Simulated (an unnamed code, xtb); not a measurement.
System: BNH$_{2}$ (charge 0, triplet). SMILES of the parent species: B=N
Geometry from a B3LYP-D3(BJ)/def2-TZVP (unnamed code) optimisation:
```xyz
4

B      0.6268     0.1122     0.5133
N     -0.5539    -0.0287    -0.1851
H      1.6084    -0.1888    -0.1319
H     -0.8656    -0.1715    -1.1392
```
Charge 0, spin multiplicity 3.

Harmonic wavenumbers from GFN2-xTB (xtb, at its own minimum), cm⁻¹: 644, 875, 936, 1522, 2119, 3301.

Problem. Give the harmonic wavenumbers at B3LYP-D3(BJ)/def2-TZVP (unnamed code, finite differences of forces, unscaled).

Solution. 127, 674, 965, 1366, 2424, 3523 cm⁻¹. Zero-point energy 13.0 kcal/mol.

Problem. From these and the geometry, give the ideal-gas thermochemistry at 298.15 K and 1 atm (rigid rotor, harmonic oscillator).

Solution. Point group C1, rotational symmetry number 1. Rotational constants 325.6, 33.43, 30.36 GHz. S(trans) 35.80, S(rot) 17.53, S(vib) 3.46, S(elec, spin only) 2.18, S 59.0 cal/(mol K). H(298) - H(0) 2.91 kcal/mol; G - E(el) -1.7 kcal/mol.
